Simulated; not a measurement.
Isolated molecules relaxed with PBE0-D4/def2-TZVP; ΔE leaves out vibrations. CCSD(T)/CBS is the MP2 limit (def2-TZVPP, def2-QZVPP) plus CCSD(T) − MP2 in def2-TZVPP, frozen cores. This one scheme is used for every species. Functionals use def2-TZVPP. Elements past krypton have def2 core potentials. For Sn outer-core shells are correlated without core-valence functions, which leaves a few kJ/mol of doubt a bond. One conformer a species, not always the lowest.

`[OH][SnH2][CH2][SiH3]` + NH₃ → `[NH2][SnH2][CH2][SiH3]` + H₂O  (ligand exchange at the Sn–O bond)

Is it downhill or uphill in electronic energy at CCSD(T)/CBS, and by how much? (Best estimate.)

The program gave: Uphill: ΔE = +25.9 kJ/mol.

What do these levels give: ωB97M-V, PBE, r2SCAN, HF/def2-QZVPP, SCS-MP2/def2-QZVPP, MP2/CBS(def2)? (Best estimate.)

The calculation gave: ωB97M-V 27.5, PBE 29.8, r2SCAN 31.2, HF/def2-QZVPP 34.5, SCS-MP2/def2-QZVPP 27.7, MP2/CBS(def2) 25.0 kJ/mol.

Largest T1 diagnostic among the species: 0.013.

In def2-TZVPP, CCSD(T) changes the Hartree–Fock value by −9.0 kJ/mol (the triples alone add −0.8 kJ/mol) and MP2 changes it by −9.9 kJ/mol. The D4 term adds −4.0 kJ/mol with B3LYP and −2.2 kJ/mol with PBE0; it sums over pairs of atoms, weighted by their polarisabilities, and B3LYP, whose exchange is more repulsive, gets the larger term.

B3LYP here is the variant with VWN-RPA as its local correlation; programs differ in this.

Wall times of runs on species here (3 to 13 atoms): B97M-V/def2-TZVPP single point (2 runs), 0.55 to 1.2 s each on 2 threads; PBE0-D4/def2-TZVP vibrational analysis (2 runs), 0.8 to 7.5 s each on 2 threads; MP2/def2-QZVPP single point (2 runs), 29 to 32 s each on 4 threads; CCSD(T)/def2-TZVPP single point (4 runs), 0.3 s to 6 min each on 2 to 4 threads. They ran on AMD EPYC 7R13 or Arm Neoverse V2 (where recorded). Some hosts were shared, and the program was a development build.
